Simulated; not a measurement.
At, 85 electrons, occupied as [Hg] 6p4 6f1 (not the ground configuration).

Method: Dirac Kohn-Sham, PBE, spin-unpolarised, spherical densities, finite nucleus; open shells are shared between the two j in proportion to 2j + 1; Fermi nuclear charge, rms radius 5.5391 fm; computed with a radial shooting solver on a logarithmic mesh with Libxc functionals.

Energy parts (eV):
part                       energy
total                  -623662.16
kinetic                 735258.51
electron-nucleus      -1585300.59
Hartree                 237681.38
exchange-correlation    -11301.46

Orbitals (lengths in bohr, moments of r in powers of bohr; <r^-3> diverges for s and p1/2; r(90%) holds 90 % of the orbital's charge):
| orbital | occ. | eigenvalue (eV) | <r^2> | <r^-3> | r(90%) |
|---|---|---|---|---|---|
| 1s1/2 | 2 | -95679.01 | 0.0003254 | - | 0.0281 |
| 2s1/2 | 2 | -17336.86 | 0.004856 | - | 0.100 |
| 2p1/2 | 2 | -16681.54 | 0.003395 | - | 0.0872 |
| 2p3/2 | 4 | -14081.84 | 0.004571 | 26570 | 0.0995 |
| 3s1/2 | 2 | -4235.182 | 0.03142 | - | 0.244 |
| 3p1/2 | 2 | -3936.274 | 0.02844 | - | 0.235 |
| 3p3/2 | 4 | -3350.239 | 0.03470 | 6370 | 0.259 |
| 3d3/2 | 4 | -2860.343 | 0.02633 | 1123 | 0.233 |
| 3d5/2 | 6 | -2737.094 | 0.02801 | 901.5 | 0.239 |
| 4s1/2 | 2 | -1003.186 | 0.1490 | - | 0.521 |
| 4p1/2 | 2 | -871.6312 | 0.1503 | - | 0.527 |
| 4p3/2 | 4 | -725.2876 | 0.1802 | 1601 | 0.576 |
| 4d3/2 | 4 | -511.2560 | 0.1847 | 258.9 | 0.595 |
| 4d5/2 | 6 | -483.9615 | 0.1948 | 202.8 | 0.610 |
| 4f5/2 | 6 | -205.0869 | 0.2044 | 46.53 | 0.653 |
| 4f7/2 | 8 | -198.5928 | 0.2102 | 43.93 | 0.662 |
| 5s1/2 | 2 | -193.3466 | 0.6980 | - | 1.12 |
| 5p1/2 | 2 | -146.3037 | 0.7843 | - | 1.20 |
| 5p3/2 | 4 | -116.5049 | 0.9534 | 322.4 | 1.32 |
| 5d3/2 | 4 | -49.4769 | 1.391 | 38.06 | 1.63 |
| 5d5/2 | 6 | -45.5550 | 1.486 | 29.18 | 1.69 |
| 6s1/2 | 2 | -26.4792 | 4.164 | - | 2.78 |
| 6p1/2 | 1.33333 | -15.6987 | 5.846 | - | 3.33 |
| 6p3/2 | 2.66667 | -12.3428 | 7.484 | 34.81 | 3.78 |
| 6f5/2 | 0.428571 | -0.3662 | 934.2 | 0.0009254 | 39.8 |
| 6f7/2 | 0.571429 | -0.3662 | 934.1 | 0.0008795 | 39.8 |

The highest occupied level is 6f7/2 at -0.366 eV. The density falls to 0.001 e/bohr^3 at r = 4.34 bohr.

Time and hardware: the run behind this took 0.2 s (wall time) on one thread (processor not recorded).
